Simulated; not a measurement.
Results of a calculation; reference values are marked as such.
Species: the curium ion Cm+. Configuration: [Rn] 5f7 7s2 (the NIST ground configuration). Level of theory: non-relativistic Kohn-Sham, PBE, spin-polarised, spherical densities, point nucleus; open shells are filled with parallel spins first (spin-orbit coupling, left out, can overturn this in heavy ions); relativity is left out, which matters for an element this heavy (a radial shooting solver on a logarithmic mesh with Libxc functionals).

Unscreened Slater integrals over Kohn-Sham orbitals (eV). They are taken over the spin-up orbitals.

F0(7s,7s): 6.2130
F0(7s,5f): 7.9409
G3(7s,5f): 0.31922
F0(7s,6p): 7.6312
G1(7s,6p): 0.53519
F0(7s,6s): 7.7199
G0(7s,6s): 0.31827
F0(5f,5f): 22.403
F2(5f,5f): 11.250
F4(5f,5f): 7.3826
F6(5f,5f): 5.4335
F0(5f,6p): 16.347
F2(5f,6p): 6.7315
G2(5f,6p): 3.7430
G4(5f,6p): 2.8709
F0(5f,6s): 17.713
G3(5f,6s): 4.1097
F0(6p,6p): 14.059
F2(6p,6p): 7.7152
F0(6p,6s): 14.785
G1(6p,6s): 10.188
F0(6s,6s): 15.671

Derived for the open shells (J is the average intra-shell exchange parameter used in DFT+U). 5f: F4/F2 = 0.656, F6/F2 = 0.483, J = (286 F2 + 195 F4 + 250 F6)/6435 = 0.9348 eV.

The run behind this needed 0.48 s of wall time on one thread (processor not recorded).
